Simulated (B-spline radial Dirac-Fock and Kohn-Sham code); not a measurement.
**Elastic and transport cross sections of meitnerium for electrons**

Method: relativistic (Dirac) partial waves in the static field of the Dirac-Fock atom with Furness-McCarthy exchange, without polarisation or absorption potentials. Computed with a radial B-spline solver. σ_tr1 and σ_tr2 weight the cross section with 1 − P₁ and 1 − P₂ of cos θ; "backward" is the share scattered beyond 90°.

```
energy (eV)  σ (a₀²)  σ_tr1 (a₀²)  σ_tr2 (a₀²)  σ/σ_tr1  backward (%)
       3330     6.82        0.944         1.02     7.23           5.8
       3590     6.59        0.866        0.949     7.61           5.5
       4530     5.91        0.657        0.765     9.00           4.5
       5000        ?            ?            ?        ?             ?
      10000     4.00        0.237        0.341     16.9           1.8
      12100     3.62        0.183        0.275     19.8           1.5
      12700     3.53        0.171        0.260     20.6           1.4
      18800     2.87       0.0992        0.162     28.9          0.92
      19000     2.85       0.0978        0.160     29.2          0.91
      19700     2.79       0.0929        0.153     30.1          0.88
```

Q: Fill in the row for 5 keV.

A: σ = 5.64 a₀², σ_tr1 = 0.582 a₀², σ_tr2 = 0.697 a₀², σ/σ_tr1 = 9.69, backward 4.1 %. The ratio σ/σ_tr1 is roughly the number of elastic collisions that randomise the direction.
